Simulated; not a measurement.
The numbers below are computed, except where a source is named.
B3+, 2 electrons, occupied as 1s1.5 2p0.5 (fractional occupations, a model configuration). Code: a radial shooting solver on a logarithmic mesh with Libxc functionals. Model: Dirac Kohn-Sham, PBE, spin-unpolarised, spherical densities, finite nucleus; open shells fill j = l - 1/2 first; Fermi nuclear charge, rms radius 2.406 fm.

Normalised radial functions P(r) = r R(r) (large component), r in bohr:

```
   r/bohr * 2s1/2 (the largest magnitude, 0.878, reaches the edge; | marks zero)
  0.01107                             | *
  0.01353                             | *
  0.01639                             |  *
  0.02002                             |   *
  0.02445                             |   *
  0.02963                             |    *
  0.03618                             |     *
  0.04384                             |      *
  0.05355                             |       *
  0.06489                             |        *
  0.07925                             |         *
   0.0968                             |          *
   0.1173                             |           *
   0.1433                             |            *
   0.1736                             |            *
    0.212                             |           *
   0.2569                             |          *
   0.3138                             |       *
   0.3832                             |  *
   0.4643                           * |
   0.5672                    *        |
   0.6872              *              |
   0.8394        *                    |
    1.017   *                         |
    1.242  *                          |
    1.517    *                        |
    1.838        *                    |
    2.245               *             |
    2.721                    *        |
    3.323                         *   |
    4.026                           * |
    4.918                             *
```

2s1/2 (empty): eigenvalue -47.586 eV, 1 radial node at r = 0.432 bohr, <r> = 1.45 bohr, 90 % of the charge inside 2.23 bohr.

Cost: the run behind this took 0.04 s (wall time) on one thread (processor not recorded).
